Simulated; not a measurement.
S I, configuration [Ne] 3s1 3p5 (not the ground configuration).

All-electron calculation, scalar-relativistic Kohn-Sham, r2SCAN, spin-polarised, spherical densities, finite nucleus; open shells are filled with parallel spins first; meta-GGA in the generalised Kohn-Sham scheme; Fermi nuclear charge, rms radius 3.2611 fm. Program: a radial shooting solver on a logarithmic mesh with Libxc functionals.

Energy parts (hartree):
total: -398.83272
kinetic: 400.36423
electron-nucleus: -950.22586
Hartree: 176.62441
exchange-correlation: -25.59550

Orbitals (lengths in bohr, moments of r in powers of bohr; r(max) is where P^2 peaks; r(90%) holds 90 % of the orbital's charge):
[
 {"orbital": "1s up", "occ.": "1", "eigenvalue (hartree)": "-88.97487", "r(max)": "0.06331", "<r^2>": "0.01264", "<r^4>": "0.0004140", "r(90%)": "0.173"},
 {"orbital": "1s down", "occ.": "1", "eigenvalue (hartree)": "-88.95776", "r(max)": "0.06331", "<r^2>": "0.01264", "<r^4>": "0.0004138", "r(90%)": "0.173"},
 {"orbital": "2s up", "occ.": "1", "eigenvalue (hartree)": "-8.01899", "r(max)": "0.3874", "<r^2>": "0.2706", "<r^4>": "0.1333", "r(90%)": "0.746"},
 {"orbital": "2s down", "occ.": "1", "eigenvalue (hartree)": "-8.00662", "r(max)": "0.3878", "<r^2>": "0.2706", "<r^4>": "0.1323", "r(90%)": "0.747"},
 {"orbital": "2p up", "occ.": "3", "eigenvalue (hartree)": "-5.91690", "r(max)": "0.3260", "<r^2>": "0.2438", "<r^4>": "0.1289", "r(90%)": "0.734"},
 {"orbital": "2p down", "occ.": "3", "eigenvalue (hartree)": "-5.89773", "r(max)": "0.3264", "<r^2>": "0.2434", "<r^4>": "0.1271", "r(90%)": "0.734"},
 {"orbital": "3s up", "occ.": "1", "eigenvalue (hartree)": "-0.73698", "r(max)": "1.401", "<r^2>": "3.232", "<r^4>": "17.53", "r(90%)": "2.53"},
 {"orbital": "3s down", "occ.": "0", "eigenvalue (hartree)": "-0.61433", "r(max)": "1.422", "<r^2>": "3.546", "<r^4>": "21.86", "r(90%)": "2.67"},
 {"orbital": "3p up", "occ.": "3", "eigenvalue (hartree)": "-0.32801", "r(max)": "1.571", "<r^2>": "4.612", "<r^4>": "39.40", "r(90%)": "3.08"},
 {"orbital": "3p down", "occ.": "2", "eigenvalue (hartree)": "-0.23515", "r(max)": "1.640", "<r^2>": "5.570", "<r^4>": "61.14", "r(90%)": "3.43"}
]

The highest occupied level is 3p down at -6.399 eV. The configuration is held as typed, so some empty levels lie below it. The spin density at the nucleus is 10.55 e/bohr^3 (1s 0.06, 2s 0.37, 3s 10.12). Summed over all electrons, <r^2> = 30.24 bohr^2, which gives a Langevin (diamagnetic) susceptibility term of -23.9 x 10^-6 cm^3/mol. The electron density at the nucleus is 2942 e/bohr^3 (large components only).

Run time: the calculation behind this took 0.12 s (wall time) on one thread (processor not recorded).
